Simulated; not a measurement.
Gas-phase electronic energies from the program, PBE0-D4/def2-TZVP geometries. CBS: MP2 limit from def2 TZ/QZ plus the TZ coupled-cluster correction, frozen cores. For Se outer-core shells are correlated without core-valence functions, which leaves a few kJ/mol of doubt a bond. Scalar relativity is left out up to krypton. One conformer a species, not always the lowest.

Reaction (redistribution): `C[Se]BCF` + `ClC[SiH2]Cl` → `C[Se]BCl` + `FCC[SiH2]Cl`

| species | MP2/def2-QZVPP energy (Eh) |
| --- | --- |
| `C[Se]BCF` | -2604.66839 |
| `ClC[SiH2]Cl` | -1249.00849 |
| `C[Se]BCl` | -2925.46341 |
| `FCC[SiH2]Cl` | -928.26577 |

**Question.** Work out ΔE.

**Answer.** ΔE = (-2925.46341) + (-928.26577) − (-2604.66839) − (-1249.00849) = -0.05230 Eh = -32.8 kcal/mol. CCSD(T)/CBS gives -31.2 kcal/mol.

Largest T1 diagnostic among the species: 0.012.

In def2-TZVPP, CCSD(T) changes the Hartree–Fock value by −1.1 kcal/mol (the triples alone add −0.2 kcal/mol) and MP2 changes it by −2.5 kcal/mol. From PBE to PBE0 (25 % exact exchange), in def2-TZVPP and without D4, ΔE moves by −0.8 kcal/mol.

Wall times of runs on species here (8 to 11 atoms): PBE0-D4/def2-TZVPP single point (4 runs), 2.4 to 7.5 s each; CCSD(T)/def2-TZVPP single point (4 runs), 75 s to 4.9 min each. They ran on 2 to 4 threads of various Arm Neoverse and Intel Xeon processors. The hosts were shared, and the program was a development build.
